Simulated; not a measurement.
Mulliken charges of CH4AlBrOS (`C[O][Al]([SH])[Br]`) from ωB97M-V/def2-TZVPP (PBE0-D4/def2-TZVP geometry).

```tsv
atom	x (Å)	y (Å)	z (Å)	charge (e)
C1	0.326	-1.578	-0.234	-0.161
O2	-0.195	-0.375	0.261	-0.347
Al3	-0.008	1.250	-0.086	0.495
S4	-1.107	2.719	1.057	-0.238
Br5	1.370	1.924	-1.727	-0.217
H6	-0.489	-2.212	-0.596	0.115
H7	1.031	-1.418	-1.057	0.105
H8	0.846	-2.113	0.566	0.115
H9	-1.685	1.757	1.800	0.132
```

By hand: the dipole of these point charges (1 e Å = 4.8032 D).

Σ q r = (-0.096, -0.476, 0.151) e Å, of length 0.509 e Å = 2.44 D.

How does the dipole of the full density compare? (An estimate is asked.)

Computed: (-0.046, -0.374, 0.084) e Å, 1.85 D; the point charges give 1.32 times that, at 6° from its direction.

Point charges leave out the atoms' own dipoles, such as those of lone pairs, and Mulliken's split depends on the basis, so the two needn't agree.

Wall-clock times of runs on this molecule (9 atoms): PBE0-D4/def2-TZVPP single point, 3.2 s; B97M-V/def2-TZVPP single point, 10 s; PBE0-D4/def2-TZVP relaxation, 45 s; PBE0-D4/def2-TZVP vibrational analysis, 2.3 min. They ran on 4 threads (processor not recorded). The program was a development build.
